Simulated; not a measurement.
Coulomb parameter of the 6d shell of the hassium ion Hs2+ in the model configuration [Rn] 5f14 6d5 7s1, as a second difference U = [E(n + 0.25) + E(n - 0.25) - 2 E(n)] / (0.25)^2 with all orbitals relaxed. "Bare": the charge of the atom changes with n. "Screened": the 7s shell takes up the change at fixed total charge, which measures U(6d,6d) + U(7s,7s) - 2 U(6d,7s). Method: Dirac Kohn-Sham, PBE, spin-unpolarised, spherical densities, point nucleus; open shells are shared between the two j in proportion to 2j + 1; computed with a radial shooting solver on a logarithmic mesh with Libxc functionals.

\begin{tabular}{lrr}
case & configuration & E - E(n) (eV) \\ \hline
start & [Rn] 5f14 6d5 7s1 & 0.000 \\
bare +0.25 & [Rn] 5f14 6d5.25 7s1 & -5.427 \\
bare -0.25 & [Rn] 5f14 6d4.75 7s1 & 6.082 \\
screened +0.25 & [Rn] 5f14 6d5.25 7s0.75 & 0.240 \\
screened -0.25 & [Rn] 5f14 6d4.75 7s1.25 & -0.212 \\
\end{tabular}

U(bare) = 10.477 eV, U(screened by 7s) = 0.433 eV.

Timing: 5 timed runs behind this needed 0.18 to 0.2 s of wall time each (median 0.19 s), on one thread (processor not recorded).
